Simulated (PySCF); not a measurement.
PySCF job for H4PSi, SMILES [SiH2]P, multiplicity 2, r2SCAN/def2-TZVPD. The structure is a stationary point at PBE0-D3(BJ)/def2-TZVP. The isomer is the one that the SMILES or the coordinates give; other isomers of the formula were not compared.

```python
import numpy as np
from pyscf import gto, scf, dft, lo
from pyscf.data import radii
from pyscf.prop.polarizability import uks as pol

mol = gto.M(
    atom='''
    Si   -1.12959407    0.11170119   -0.00000000
    P     1.09996254   -0.13636340    0.00000000
    H    -1.68453240   -0.55675749    1.21277462
    H    -1.68453240   -0.55675749   -1.21277461
    H     1.34197181    0.79757466    1.04121011
    H     1.34197180    0.79757466   -1.04121011
    ''',
    basis='def2-TZVPD',
    charge=0,
    spin=1,
    max_memory=1600,
    verbose=4,
)
mf = dft.UKS(mol, xc='r2scan').density_fit(auxbasis='def2-universal-jkfit')
mf.grids.level = 4
mf.conv_tol = 1e-10
mf.max_cycle = 100
mf.kernel()
fine, coarse = mf.grids, dft.Grids(mol).set(level=1).build(with_non0tab=True)
for _ in range(3):  # follow internal instabilities
    mf.grids = coarse
    mo, _, stable, _ = mf.stability(return_status=True, nroots=4)
    mf.grids = fine
    if stable:
        break
    mf.kernel(mf.make_rdm1(mo, mf.mo_occ))
mf.analyze()

# [left out here: the lines that compute and print the populations, bond orders and multipoles]
```

Program output:

```
[...]
MO #118 energy= 7.44663252641296   | 7.44930146810562   occ= 0 | 0
MO #119 energy= 7.47314929557697   | 7.47489816145758   occ= 0 | 0
MO #120 energy= 7.58811351453203   | 7.5917515793525    occ= 0 | 0
MO #121 energy= 10.4629585567332   | 10.4655338236234   occ= 0 | 0
MO #122 energy= 14.3950056907604   | 14.3965288930781   occ= 0 | 0

To work with the spin densities directly, `use mulliken_meta_spin()` only printing them here.

 ** Mulliken spin pop alpha/beta on meta-lowdin orthogonal AOs **
 ** Mulliken Spin Density (per AO)  **
spin_pop of  0 Si 1s       -0.00000
spin_pop of  0 Si 2s        0.00001
spin_pop of  0 Si 3s        0.15344
spin_pop of  0 Si 4s        0.00188
spin_pop of  0 Si 5s        0.00006
spin_pop of  0 Si 6s        0.00001
spin_pop of  0 Si 2px      -0.00000
spin_pop of  0 Si 2py       0.00001
spin_pop of  0 Si 2pz      -0.00000
spin_pop of  0 Si 3px       0.05512
spin_pop of  0 Si 3py       0.65925
spin_pop of  0 Si 3pz       0.01205
spin_pop of  0 Si 4px      -0.00001
spin_pop of  0 Si 4py       0.00007
spin_pop of  0 Si 4pz      -0.00013
spin_pop of  0 Si 5px       0.00002
spin_pop of  0 Si 5py       0.00003
spin_pop of  0 Si 5pz      -0.00003
spin_pop of  0 Si 6px       0.00000
spin_pop of  0 Si 6py       0.00002
spin_pop of  0 Si 6pz      -0.00000
spin_pop of  0 Si 3dxy     -0.00008
spin_pop of  0 Si 3dyz     -0.00126
spin_pop of  0 Si 3dz^2     0.00051
spin_pop of  0 Si 3dxz      0.00026
spin_pop of  0 Si 3dx2-y2   -0.00099
spin_pop of  0 Si 4dxy     -0.00007
spin_pop of  0 Si 4dyz     -0.00010
spin_pop of  0 Si 4dz^2    -0.00002
spin_pop of  0 Si 4dxz      0.00008
spin_pop of  0 Si 4dx2-y2   -0.00005
spin_pop of  0 Si 5dxy      0.00021
spin_pop of  0 Si 5dyz     -0.00003
spin_pop of  0 Si 5dz^2     0.00005
spin_pop of  0 Si 5dxz     -0.00001
spin_pop of  0 Si 5dx2-y2    0.00001
spin_pop of  0 Si 4f-3     -0.00023
spin_pop of  0 Si 4f-2      0.00002
spin_pop of  0 Si 4f-1      0.00005
spin_pop of  0 Si 4f+0      0.00002
spin_pop of  0 Si 4f+1      0.00016
spin_pop of  0 Si 4f+2     -0.00018
spin_pop of  0 Si 4f+3     -0.00007
spin_pop of  1 P 1s        0.00000
spin_pop of  1 P 2s        0.00020
spin_pop of  1 P 3s        0.01067
spin_pop of  1 P 4s        0.00129
spin_pop of  1 P 5s        0.00001
spin_pop of  1 P 6s        0.00001
spin_pop of  1 P 2px       0.00001
spin_pop of  1 P 2py       0.00000
spin_pop of  1 P 2pz       0.00000
spin_pop of  1 P 3px       0.06191
spin_pop of  1 P 3py       0.02600
spin_pop of  1 P 3pz      -0.00308
spin_pop of  1 P 4px       0.00005
spin_pop of  1 P 4py       0.00067
spin_pop of  1 P 4pz       0.00015
spin_pop of  1 P 5px       0.00003
spin_pop of  1 P 5py      -0.00003
spin_pop of  1 P 5pz       0.00000
spin_pop of  1 P 6px      -0.00002
spin_pop of  1 P 6py       0.00003
spin_pop of  1 P 6pz       0.00000
spin_pop of  1 P 3dxy     -0.00117
spin_pop of  1 P 3dyz     -0.00006
spin_pop of  1 P 3dz^2    -0.00038
spin_pop of  1 P 3dxz     -0.00007
spin_pop of  1 P 3dx2-y2   -0.00001
spin_pop of  1 P 4dxy     -0.00004
spin_pop of  1 P 4dyz      0.00003
spin_pop of  1 P 4dz^2    -0.00002
spin_pop of  1 P 4dxz      0.00003
spin_pop of  1 P 4dx2-y2   -0.00000
spin_pop of  1 P 5dxy      0.00010
spin_pop of  1 P 5dyz     -0.00000
spin_pop of  1 P 5dz^2     0.00005
spin_pop of  1 P 5dxz     -0.00002
spin_pop of  1 P 5dx2-y2    0.00000
spin_pop of  1 P 4f-3      0.00002
spin_pop of  1 P 4f-2      0.00001
spin_pop of  1 P 4f-1      0.00002
spin_pop of  1 P 4f+0      0.00000
spin_pop of  1 P 4f+1     -0.00000
spin_pop of  1 P 4f+2      0.00001
spin_pop of  1 P 4f+3      0.00006
spin_pop of  2 H 1s        0.00333
spin_pop of  2 H 2s        0.00000
spin_pop of  2 H 3s        0.00008
spin_pop of  2 H 2px       0.00009
spin_pop of  2 H 2py      -0.00032
spin_pop of  2 H 2pz       0.00004
spin_pop of  2 H 3px       0.00001
spin_pop of  2 H 3py       0.00005
spin_pop of  2 H 3pz       0.00000
spin_pop of  3 H 1s        0.00333
spin_pop of  3 H 2s        0.00000
spin_pop of  3 H 3s        0.00008
spin_pop of  3 H 2px       0.00009
spin_pop of  3 H 2py      -0.00032
spin_pop of  3 H 2pz       0.00004
spin_pop of  3 H 3px       0.00001
spin_pop of  3 H 3py       0.00005
spin_pop of  3 H 3pz       0.00000
spin_pop of  4 H 1s        0.00828
spin_pop of  4 H 2s        0.00023
spin_pop of  4 H 3s        0.00001
spin_pop of  4 H 2px      -0.00009
spin_pop of  4 H 2py      -0.00010
spin_pop of  4 H 2pz       0.00003
spin_pop of  4 H 3px       0.00005
spin_pop of  4 H 3py       0.00006
spin_pop of  4 H 3pz      -0.00000
spin_pop of  5 H 1s        0.00828
spin_pop of  5 H 2s        0.00023
spin_pop of  5 H 3s        0.00001
spin_pop of  5 H 2px      -0.00009
spin_pop of  5 H 2py      -0.00010
spin_pop of  5 H 2pz       0.00003
spin_pop of  5 H 3px       0.00005
spin_pop of  5 H 3py       0.00006
spin_pop of  5 H 3pz      -0.00000
 ** Mulliken Spin Density (per atom)  **
spin density of  0 Si =      0.88008
spin density of  1 P =      0.09647
spin density of  2 H =      0.00328
spin density of  3 H =      0.00328
spin density of  4 H =      0.00845
spin density of  5 H =      0.00845
 ** Mulliken pop alpha/beta on meta-lowdin orthogonal AOs **
 ** Mulliken pop       alpha | beta **
pop of  0 Si 1s        0.99999 | 0.99999
pop of  0 Si 2s        0.99988 | 0.99987
pop of  0 Si 3s        0.69997 | 0.54654
pop of  0 Si 4s        0.00327 | 0.00140
pop of  0 Si 5s        0.00011 | 0.00005
pop of  0 Si 6s        0.00005 | 0.00004
pop of  0 Si 2px       0.99994 | 0.99995
pop of  0 Si 2py       0.99995 | 0.99994
pop of  0 Si 2pz       0.99994 | 0.99995
pop of  0 Si 3px       0.39855 | 0.34343
pop of  0 Si 3py       0.78729 | 0.12805
pop of  0 Si 3pz       0.43142 | 0.41938
pop of  0 Si 4px       0.00361 | 0.00362
pop of  0 Si 4py       0.00105 | 0.00098
pop of  0 Si 4pz       0.00385 | 0.00398
pop of  0 Si 5px       0.00011 | 0.00009
pop of  0 Si 5py       0.00008 | 0.00005
pop of  0 Si 5pz       0.00020 | 0.00023
pop of  0 Si 6px       0.00001 | 0.00001
pop of  0 Si 6py       0.00002 | 0.00001
pop of  0 Si 6pz       0.00002 | 0.00002
pop of  0 Si 3dxy      0.00295 | 0.00303
pop of  0 Si 3dyz      0.00248 | 0.00374
pop of  0 Si 3dz^2     0.00293 | 0.00242
pop of  0 Si 3dxz      0.00122 | 0.00096
pop of  0 Si 3dx2-y2    0.00285 | 0.00383
pop of  0 Si 4dxy      0.00035 | 0.00041
pop of  0 Si 4dyz      0.00030 | 0.00040
pop of  0 Si 4dz^2     0.00037 | 0.00040
pop of  0 Si 4dxz      0.00124 | 0.00116
pop of  0 Si 4dx2-y2    0.00009 | 0.00013
pop of  0 Si 5dxy      0.00026 | 0.00005
pop of  0 Si 5dyz      0.00008 | 0.00011
pop of  0 Si 5dz^2     0.00014 | 0.00009
pop of  0 Si 5dxz      0.00027 | 0.00027
pop of  0 Si 5dx2-y2    0.00010 | 0.00010
pop of  0 Si 4f-3      0.00015 | 0.00038
pop of  0 Si 4f-2      0.00011 | 0.00009
pop of  0 Si 4f-1      0.00017 | 0.00012
pop of  0 Si 4f+0      0.00004 | 0.00002
pop of  0 Si 4f+1      0.00044 | 0.00029
pop of  0 Si 4f+2      0.00003 | 0.00021
pop of  0 Si 4f+3      0.00025 | 0.00032
pop of  1 P 1s        0.99999 | 0.99998
pop of  1 P 2s        0.99909 | 0.99889
pop of  1 P 3s        0.79906 | 0.78839
pop of  1 P 4s        0.00261 | 0.00131
pop of  1 P 5s        0.00035 | 0.00034
pop of  1 P 6s        0.00007 | 0.00006
pop of  1 P 2px       0.99993 | 0.99992
pop of  1 P 2py       0.99994 | 0.99993
pop of  1 P 2pz       0.99992 | 0.99992
pop of  1 P 3px       0.61051 | 0.54860
pop of  1 P 3py       0.69289 | 0.66689
pop of  1 P 3pz       0.47178 | 0.47486
pop of  1 P 4px       0.00221 | 0.00216
pop of  1 P 4py       0.00180 | 0.00113
pop of  1 P 4pz       0.00393 | 0.00378
pop of  1 P 5px       0.00016 | 0.00014
pop of  1 P 5py       0.00015 | 0.00017
pop of  1 P 5pz       0.00023 | 0.00022
pop of  1 P 6px       0.00009 | 0.00011
pop of  1 P 6py       0.00011 | 0.00008
pop of  1 P 6pz       0.00008 | 0.00008
pop of  1 P 3dxy      0.00227 | 0.00344
pop of  1 P 3dyz      0.00604 | 0.00610
pop of  1 P 3dz^2     0.00134 | 0.00172
pop of  1 P 3dxz      0.00021 | 0.00027
pop of  1 P 3dx2-y2    0.00492 | 0.00492
pop of  1 P 4dxy      0.00018 | 0.00023
pop of  1 P 4dyz      0.00066 | 0.00063
pop of  1 P 4dz^2     0.00021 | 0.00023
pop of  1 P 4dxz      0.00050 | 0.00048
pop of  1 P 4dx2-y2    0.00013 | 0.00013
pop of  1 P 5dxy      0.00022 | 0.00012
pop of  1 P 5dyz      0.00005 | 0.00005
pop of  1 P 5dz^2     0.00006 | 0.00001
pop of  1 P 5dxz      0.00007 | 0.00009
pop of  1 P 5dx2-y2    0.00001 | 0.00001
pop of  1 P 4f-3      0.00004 | 0.00002
pop of  1 P 4f-2      0.00002 | 0.00001
pop of  1 P 4f-1      0.00036 | 0.00035
pop of  1 P 4f+0      0.00000 | 0.00000
pop of  1 P 4f+1      0.00018 | 0.00018
pop of  1 P 4f+2      0.00003 | 0.00002
pop of  1 P 4f+3      0.00031 | 0.00025
pop of  2 H 1s        0.53152 | 0.52819
pop of  2 H 2s        0.00158 | 0.00157
pop of  2 H 3s        0.00027 | 0.00018
pop of  2 H 2px       0.00045 | 0.00037
pop of  2 H 2py       0.00019 | 0.00051
pop of  2 H 2pz       0.00113 | 0.00109
pop of  2 H 3px       0.00039 | 0.00038
pop of  2 H 3py       0.00026 | 0.00021
pop of  2 H 3pz       0.00028 | 0.00028
pop of  3 H 1s        0.53152 | 0.52819
pop of  3 H 2s        0.00158 | 0.00157
pop of  3 H 3s        0.00027 | 0.00018
pop of  3 H 2px       0.00045 | 0.00037
pop of  3 H 2py       0.00019 | 0.00051
pop of  3 H 2pz       0.00113 | 0.00109
pop of  3 H 3px       0.00039 | 0.00038
pop of  3 H 3py       0.00026 | 0.00021
pop of  3 H 3pz       0.00028 | 0.00028
pop of  4 H 1s        0.48318 | 0.47490
pop of  4 H 2s        0.00260 | 0.00237
pop of  4 H 3s        0.00051 | 0.00050
pop of  4 H 2px       0.00031 | 0.00041
pop of  4 H 2py       0.00079 | 0.00089
pop of  4 H 2pz       0.00099 | 0.00096
pop of  4 H 3px       0.00041 | 0.00036
pop of  4 H 3py       0.00048 | 0.00043
pop of  4 H 3pz       0.00023 | 0.00023
pop of  5 H 1s        0.48318 | 0.47490
pop of  5 H 2s        0.00260 | 0.00237
pop of  5 H 3s        0.00051 | 0.00050
pop of  5 H 2px       0.00031 | 0.00041
pop of  5 H 2py       0.00079 | 0.00089
pop of  5 H 2pz       0.00099 | 0.00096
pop of  5 H 3px       0.00041 | 0.00036
pop of  5 H 3py       0.00048 | 0.00043
pop of  5 H 3pz       0.00023 | 0.00023
In total            17.00000 | 16.00000
 [note: PySCF takes these on meta-Lowdin orbitals]
 ** Mulliken atomic charges   ( Nelec_alpha | Nelec_beta ) **
charge of  0Si =      0.18771  (     7.34618      6.46610 )
charge of  1P =     -0.10895  (     7.60271      7.50624 )
charge of  2H =     -0.06884  (     0.53606      0.53278 )
charge of  3H =     -0.06884  (     0.53606      0.53278 )
charge of  4H =      0.02946  (     0.48949      0.48105 )
charge of  5H =      0.02946  (     0.48949      0.48105 )
Dipole moment(X, Y, Z, Debye):  0.13143,  0.61452, -0.00000
Mulliken charges [ 0.0744 -0.2802 -0.0158 -0.0158  0.1187  0.1187] spin [0.8271 0.1002 0.0304 0.0304 0.006  0.006 ]
lowdin charges [ 0.3092  0.3983 -0.1755 -0.1755 -0.1782 -0.1782] spin [0.6852 0.1641 0.0674 0.0674 0.008  0.008 ]
meta_lowdin charges [ 0.1877 -0.1089 -0.0688 -0.0688  0.0295  0.0295] spin [0.8801 0.0965 0.0033 0.0033 0.0084 0.0084]
bond order Si1-P2: Mayer 1.096, Wiberg (Lowdin) 1.547
bond order Si1-H3: Mayer 0.915, Wiberg (Lowdin) 1.080
bond order P2-H3: Mayer 0.019, Wiberg (Lowdin) 0.173
bond order Si1-H4: Mayer 0.915, Wiberg (Lowdin) 1.080
bond order P2-H4: Mayer 0.019, Wiberg (Lowdin) 0.173
bond order H3-H4: Mayer 0.015, Wiberg (Lowdin) 0.151
bond order Si1-H5: Mayer 0.006, Wiberg (Lowdin) 0.216
bond order P2-H5: Mayer 0.889, Wiberg (Lowdin) 1.182
bond order Si1-H6: Mayer 0.006, Wiberg (Lowdin) 0.216
bond order P2-H6: Mayer 0.889, Wiberg (Lowdin) 1.182
bond order H5-H6: Mayer 0.006, Wiberg (Lowdin) 0.165
dipole / D [ 0.1314  0.6145 -0.    ] traceless quadrupole (Buckingham) / D A [[-0.5427  2.0918  0.    ]
 [ 2.0918 -1.3367  0.    ]
 [ 0.      0.      1.8795]]
ESP charges [-0.0791 -0.1744  0.0316  0.0316  0.0951  0.0951]
Isotropic polarizability 64.2248121852
Polarizability anisotropy 28.0616255961
 [note: in bohr^3; PySCF takes this from the diagonal elements alone, leaving out xy = -2.50, so the rotation-invariant anisotropy is slightly larger]
```

The calculation finished and met its thresholds.

Cost: about 5 core-minutes (a rough figure).
